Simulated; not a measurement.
Species: He II. Configuration: 2p1 (not the ground configuration).

All-electron calculation, non-relativistic Kohn-Sham, BLYP, spin-unpolarised, spherical densities, point nucleus; without spin polarisation the odd electron is poorly described. Program: a radial shooting solver on a logarithmic mesh with Libxc functionals.

Energy parts (eV):
| part | energy |
|---|---|
| total | -13.051 |
| kinetic | 12.821 |
| electron-nucleus | -26.412 |
| Hartree | 4.783 |
| exchange-correlation | -4.243 |

Orbitals (lengths in bohr, moments of r in powers of bohr; <r^-3> diverges for s and p1/2):
orbital  occ.  eigenvalue (eV)  <r^-3>  <r^4>
2p          1          -9.3883  0.3051  125.4

The highest occupied level is 2p at -9.388 eV. Virial ratio -V/T = 2.01791. The density falls to 0.001 e/bohr^3 at r = 3.66 bohr. Summed over all electrons, <r^2> = 8.090 bohr^2, which gives a Langevin (diamagnetic) susceptibility term of -6.41 x 10^-6 cm^3/mol.

The run behind this took 0.03 s of wall time on one thread (processor not recorded).
